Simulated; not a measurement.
Geometry optimisation, RKS PBE-D4/STO-3G.

Input:

```yaml
crystal:
  periodic: [false, false, false]
  atoms:
    - { symbol: F, position_ang: [-1.5126, -1.4416, 0.1891] }
    - { symbol: C, position_ang: [-1.4314, -0.0858, 0.4599] }
    - { symbol: Cl, position_ang: [-2.8061, 0.7621, 1.1162] }
    - { symbol: C, position_ang: [-0.2009, 0.5591, 0.2228] }
    - { symbol: Si, position_ang: [1.2185, -0.2277, -0.4915] }
    - { symbol: H, position_ang: [-0.1709, 1.6178, 0.4533] }
    - { symbol: H, position_ang: [2.3126, 0.8042, -0.578] }
    - { symbol: H, position_ang: [1.7372, -1.2967, 0.3982] }
    - { symbol: H, position_ang: [0.9421, -0.7376, -1.7871] }
basis:
  gaussian: { orbitals: STO-3G }
hamiltonian:
  xc: pbe
  dispersion: d4
relax:
  f_tol: 0.02
  max_steps: 40
scf:
  lower_state_search: "off"
```

Launched with:

```bash
$ dft run input.yaml --threads 1 --pin off --max-ram 2048MiB --backend cpu --events-out ev --progress --plain --runs-dir out
```

Where does it end, and by what steps?

The forces met the threshold. The force dipped under the threshold on the way, but the program's further checks kept it going. Limits of this set-up: minimal basis. After 20 steps the energy has fallen by 0.469 eV; F1 moved furthest, 0.88 Å.

```tsv
step	energy less start (eV)	largest force component (eV/Å)	accepted
0	0.0000	4.934	yes
1	-0.3582	1.914	yes
2	-0.3662	1.199	yes
3	-0.4040	1.231	yes
4	-0.4515	0.127	yes
5	-0.4532	0.047	yes
6	-0.4543	0.056	yes
7	-0.4560	0.123	yes
8	-0.4572	0.154	yes
9	-0.4586	0.165	yes
10	-0.4597	0.189	yes
11	-0.4648	0.035	yes
12	-0.4662	0.034	yes
13	-0.4629	0.345	no
14	-0.4665	0.015	yes
15	-0.4676	0.052	yes
16	-0.4678	0.087	yes
17	-0.4681	0.076	yes
18	-0.4684	0.017	yes
19	-0.4685	0.008	yes
20	-0.4686	0.017	yes
```

```xyz
9
Properties=species:S:1:pos:R:3
F -1.288 -1.398 1.036
C -1.300 -0.093 0.659
Cl -2.863 0.750 1.167
C -0.320 0.564 -0.010
Si 1.278 -0.224 -0.552
H -0.509 1.627 -0.229
H 2.398 0.474 0.064
H 1.290 -1.622 -0.152
H 1.403 -0.124 -2.000
```

Whether the end is a true minimum wasn't checked by a vibrational analysis.

Time of the run: 22 s on 1 thread of Intel(R) Xeon(R) 6975P-C (Granite Rapids) (shared host), peak memory 0.15 GiB.
